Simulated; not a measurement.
Ho12+, configuration [Kr] 4d10 4f7 5s2.

All-electron calculation, scalar-relativistic Kohn-Sham, BLYP, spin-polarised, spherical densities, finite nucleus; open shells are filled with parallel spins first (spin-orbit coupling, left out, can overturn this in heavy ions); Fermi nuclear charge, rms radius 5.2022 fm. Program: a radial shooting solver on a logarithmic mesh with Libxc functionals.

Energy parts (hartree):
| part | energy |
|---|---|
| total | -12572.7132 |
| kinetic | 13599.0205 |
| electron-nucleus | -30327.1554 |
| Hartree | 4418.4930 |
| exchange-correlation | -263.0713 |

Orbitals (lengths in bohr, moments of r in powers of bohr; <r^-3> diverges for s and p1/2):
| orbital | occ. | eigenvalue (hartree) | <r^-3> | <r> |
|---|---|---|---|---|
| 1s up | 1 | -2048.140 | - | 0.02074 |
| 1s down | 1 | -2048.141 | - | 0.02074 |
| 2s up | 1 | -349.8762 | - | 0.08810 |
| 2s down | 1 | -349.8728 | - | 0.08810 |
| 2p up | 3 | -311.0091 | 13550 | 0.07806 |
| 2p down | 3 | -311.0069 | 13550 | 0.07806 |
| 3s up | 1 | -85.00346 | - | 0.2300 |
| 3s down | 1 | -84.86177 | - | 0.2297 |
| 3p up | 3 | -73.12204 | 2898 | 0.2290 |
| 3p down | 3 | -72.98097 | 2907 | 0.2287 |
| 3d up | 5 | -58.01689 | 386.2 | 0.2080 |
| 3d down | 5 | -57.90888 | 387.5 | 0.2076 |
| 4s up | 1 | -23.70962 | - | 0.5142 |
| 4s down | 1 | -23.41629 | - | 0.5146 |
| 4p up | 3 | -19.75239 | 673.2 | 0.5424 |
| 4p down | 3 | -19.46599 | 669.8 | 0.5432 |
| 4d up | 5 | -14.39431 | 77.37 | 0.5781 |
| 4d down | 5 | -14.11505 | 76.75 | 0.5798 |
| 4f up | 7 | -8.42707 | 13.45 | 0.6417 |
| 4f down | 0 | -8.15305 | 13.25 | 0.6496 |
| 5s up | 1 | -9.09376 | - | 1.087 |
| 5s down | 1 | -8.94340 | - | 1.097 |

The highest occupied level is 4f up at -229.31 eV. The density falls to 0.001 e/bohr^3 at r = 2.16 bohr. Summed over all electrons, <r^2> = 13.62 bohr^2, which gives a Langevin (diamagnetic) susceptibility term of -10.8 x 10^-6 cm^3/mol. For comparison, the ionisation energy in NIST's Atomic Spectra Database is 263 eV (theoretical). In exact Kohn-Sham theory the highest level is minus the ionisation energy, but local and semilocal functionals leave it too shallow, through self-interaction and a potential that decays too fast; potentials with the right tail come closer. The electron density at the nucleus is 8.482e+05 e/bohr^3 (large components only). The spin density at the nucleus is -2.65 e/bohr^3 (1s 0.14, 2s -1.96, 3s -26.81, 4s 9.04, 5s 16.94). Spin moment in Bohr magnetons: 7.

Cost: the run behind this took 0.24 s (wall time) on one thread (processor not recorded).
